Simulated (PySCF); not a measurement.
Molfile (atoms numbered from 1):
```
C6H8S
     RDKit          3D

 15 15  0  0  0  0  0  0  0  0999 V2000
   -2.1993    0.4690    0.1647 C   0  0  0  0  0  0  0  0  0  0  0  0
   -1.1872   -0.4980   -0.4441 C   0  0  0  0  0  0  0  0  0  0  0  0
    0.2375   -0.1232   -0.1828 C   0  0  0  0  0  0  0  0  0  0  0  0
    1.1369   -0.7162    0.6679 C   0  0  0  0  0  0  0  0  0  0  0  0
    2.4027   -0.0636    0.6989 C   0  0  0  0  0  0  0  0  0  0  0  0
    2.4493    1.0240   -0.1304 C   0  0  0  0  0  0  0  0  0  0  0  0
    0.9560    1.2531   -0.9498 S   0  0  0  0  0  0  0  0  0  0  0  0
   -3.2304    0.1480   -0.0481 H   0  0  0  0  0  0  0  0  0  0  0  0
   -2.0702    1.4845   -0.2403 H   0  0  0  0  0  0  0  0  0  0  0  0
   -2.0757    0.5300    1.2564 H   0  0  0  0  0  0  0  0  0  0  0  0
   -1.3592   -0.5768   -1.5311 H   0  0  0  0  0  0  0  0  0  0  0  0
   -1.3432   -1.5098   -0.0374 H   0  0  0  0  0  0  0  0  0  0  0  0
    0.8910   -1.6033    1.2546 H   0  0  0  0  0  0  0  0  0  0  0  0
    3.2461   -0.3891    1.3095 H   0  0  0  0  0  0  0  0  0  0  0  0
    3.2832    1.7012   -0.3100 H   0  0  0  0  0  0  0  0  0  0  0  0
  1  2  1  0
  2  3  1  0
  3  4  2  0
  4  5  1  0
  5  6  2  0
  6  7  1  0
  7  3  1  0
  1  8  1  0
  1  9  1  0
  1 10  1  0
  2 11  1  0
  2 12  1  0
  4 13  1  0
  5 14  1  0
  6 15  1  0
M  END
```

Geometry: PBE0-D3(BJ)/def2-SVP; GIAO shifts from PySCF, gas phase, non-relativistic, averaged over equivalent atoms.

At PBE0/pcSseg-1 (166 basis functions, 19 s wall time on 1 thread of an Arm Neoverse V1, shared host):
```
    atoms  δ (ppm)
       C3    156.3
       C6    132.1
       C5    131.0
       C4    128.9
       C2     27.4
       C1     21.6
       S7    219.1
      H15     7.03
      H14     6.92
      H13     6.84
  H11/H12     2.71
H8/H9/H10     1.23
```

Shifts are taken against calculated references (same method and geometry level): 13C (σ = 184.41 ppm), 1H (σ = 31.27 ppm) against TMS; 33S (σ = 495.66 ppm) against CS2.

Problem. What do these become at wB97X-D/pcSseg-1?

Solution. 
```csv
atoms,δ at wB97X-D/pcSseg-1,change
C3,158.7,+2.4
C6,134.2,+2.1
C5,132.2,+1.2
C4,129.8,+0.9
C2,26.6,-0.8
C1,21.6,+0.0
S7,221.0,+1.9
H15,7.05,+0.02
H14,6.90,-0.02
H13,6.81,-0.03
H11/H12,2.63,-0.08
H8/H9/H10,1.23,+0.00
```

Scale: TMS for 13C (184.54 ppm), 1H (31.38 ppm); 33S (493.71 ppm) vs CS2 (reference shieldings calculated alike).

The largest change is at C3 (substituted aromatic carbon next to the ring sulfur). Cost: 166 basis functions, 22 s wall time on 1 thread of an Arm Neoverse V1, shared host. The order of the carbon signals is the same at both levels.
